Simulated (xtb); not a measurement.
xtb input:

```bash
xtb mol.xyz --gfn 2 --sp --chrg -1 --uhf 1
```
mol.xyz:
```
3

Ge    -0.00240866    -0.00173413     1.02787132
Br     1.02520451    -1.51961699    -0.47004929
Br    -1.02300231     1.52120248    -0.46971877
```

Problem. Which total energy does the run end on?

Solution. -10.41655 Eh (GFN2-xTB).
